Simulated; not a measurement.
Results at the PBE0-D4/def2-TZVP geometry: HOMO energy (PBE0/def2-TZVPP) -7.50 eV; HOMO energy (ωB97M-V/def2-TZVPP) -9.68 eV; HOMO–LUMO gap (ωB97M-V/def2-TZVPP) 10.36 eV.

Each molecule was computed in one conformer, which needn't be the lowest.

**Question.** Which molecule gave them?
A. `O[SiH2]C=S`
B. `C1C[Se]C1`
C. `O=COCI`
D. `B/C=C(\C)S`

**Answer.** C. The others give `C1C[Se]C1`: -6.05, -8.24, 9.73; `B/C=C(\C)S`: -6.99, -9.02, 9.04; `O[SiH2]C=S`: -6.89, -9.06, 8.25.

Wall-clock times of runs on species here: PBE0-D4/def2-TZVP vibrational analysis (3 runs), 82 s to 5 min each. They ran on 2 to 4 threads of Arm Neoverse V1 (where recorded). Some shared hosts; development build.
